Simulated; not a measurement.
Values are calculated unless marked as measured or tabulated.
Removal energies from neutral protactinium, [Rn] 5f2 6d1 7s2, by Delta-SCF beside the eigenvalue of the level emptied. Level of theory: scalar-relativistic Kohn-Sham, PBEsol, spin-polarised, spherical densities, finite nucleus; Fermi nuclear charge, rms radius of each element as measured or else 0.836 A^(1/3) + 0.57 fm (a radial shooting solver on a logarithmic mesh with Libxc functionals). Open shells are filled with parallel spins first.

\begin{tabular}{lrrr}
removed from & final configuration & Delta-SCF (eV) & -eigenvalue (eV) \\ \hline
6d & [Rn] 5f2 7s2 & 5.691 & 2.713 \\
7s & [Rn] 5f2 6d1 7s1 & 5.978 & 3.829 \\
5f & [Rn] 5f1 6d1 7s2 & 7.769 & 2.824 \\
6p & [Hg] 5f2 6p5 6d1 7s2 & 25.749 & 21.703 \\
\end{tabular}

Timing: 5 timed runs behind this took 0.33 to 3.5 s of wall time each (median 0.34 s), on one thread (processor not recorded).
